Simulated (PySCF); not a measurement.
# Identify the compound

Molecular formula: C8H12. Simulated spectra:

¹H NMR (300 MHz, computed): δ 5.24 (m, 1H), 5.14 (m, 1H), 2.15 (q, 2H), 1.80 (m, 2H), 1.27 (m, 1H), 1.15 (t, 3H), 1.13 (m, 1H), 0.23 (m, 1H).

¹³C{¹H} NMR (computed): δ 159.0 (C), 119.4 (CH2), 47.8 (CH), 37.3 (CH2), 26.4 (CH2), 15.8 (CH3), 4.1 (CH).

[PySCF: NMR shieldings at PBE0/pcSseg-1/GIAO; GFN2-xTB geometry; single conformer; non-relativistic; gas phase; rapidly exchanging positions averaged]

References, each an isolated molecule treated in the same way: TMS for ¹H (31.72 ppm), ¹³C (186.93 ppm).

Which candidate is it?
A. C=C/C=C\C/C=C/C
B. C=C(C)C(=C)/C=C\C
C. C=C(CC)[C@H]1[C@@H]2C[C@@H]21
D. C=C[C@@H]1CC=CCC1

## Answers

C. 

Rings plus π bonds: 3 (2 rings in the answer). 7 carbon signals for 8 carbons: some carbons are equivalent by symmetry or fast rotation. Carbon types of the structure: 1 × C, 3 × CH, 3 × CH2, 1 × CH3, which accounts for all hydrogens. δC 159.0: fully substituted alkene carbon; the olefinic region. δC 119.4: terminal =CH2 carbon; an sp2 carbon of a C=C bond. δC 47.8, 26.4, 4.1: three-membered-ring carbon. δC 15.8: methyl carbon; a saturated carbon with 1 carbon neighbour and no heteroatom attached. δH 2.15: hydrogen on an allylic sp3 CH2; allylic position.

The others: C=C[C@@H]1CC=CCC1 would give 8 carbon signals, not 7; C=C/C=C\C/C=C/C would give 8 carbon signals, not 7; C=C(C)C(=C)/C=C\C would give 8 carbon signals, not 7.

Shifts are as computed. Against solution values, carbons near 30 ppm lie about +3 ppm off and those near 130 ppm about +5 ppm. Of 1211 compounds with measured shifts, 218 miss one by over three times the rms of a fit or turn the order of signals round; such compounds aren't used in these exercises. No couplings were computed; multiplicities are counted from neighbouring protons, with m where these are inequivalent, close in shift, in a saturated or five-membered ring or joined by F or P, and br s for small geminal =CH2 splittings.

Time and hardware: 4 timed runs behind this (PBE0/pcSseg-1 NMR shielding; inputs of 20 atoms) took 27 s to 2.3 min of wall time each, on one thread of Arm Neoverse V1 or Arm Neoverse V2 (where recorded). Some hosts were shared with other jobs, which can slow a run.
